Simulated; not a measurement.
Reaction (ligand exchange at the Si–N bond): `O[SiH](O)N[SiH2]F` + `CN[SiH2]F` → `CN([SiH2]F)[SiH2]F` + `N[SiH](O)O`

Computed with an electronic-structure code on PBE0-D4/def2-TZVP structures; ΔE is electronic, products minus reactants. CCSD(T)/CBS is the MP2 limit (def2-TZVPP, def2-QZVPP) plus CCSD(T) − MP2 in def2-TZVPP, frozen cores. This one scheme is used for every species. Functionals use def2-TZVPP. One conformer a species, not always the lowest.

```csv
level,ΔE (kJ/mol)
ωB97X-V,9.3
HF/def2-QZVPP,13.0
SCS-MP2/def2-QZVPP,6.3
MP2/CBS(def2),5.3
```

Problem. What does CCSD(T)/CBS give? (Best estimate.)

Solution. The calculation gave: +6.4 kJ/mol. The listed levels differ from it by 2.9, 6.6, -0.1, -1.1 kJ/mol.

Largest T1 diagnostic among the species: 0.012.

In def2-TZVPP, CCSD(T) changes the Hartree–Fock value by −7.3 kJ/mol (the triples alone add −1.1 kJ/mol) and MP2 changes it by −8.4 kJ/mol.

CCSD(T)/CBS has its own doubt, a few kJ/mol and more with outer-core shells, so smaller differences from it don't rank the levels.

Wall times of runs on species here: PBE0-D4/def2-TZVP vibrational analysis (2 runs), 1.7 to 3.2 min each. They ran on 2 threads of AMD EPYC 7R13. Shared hosts; development build.
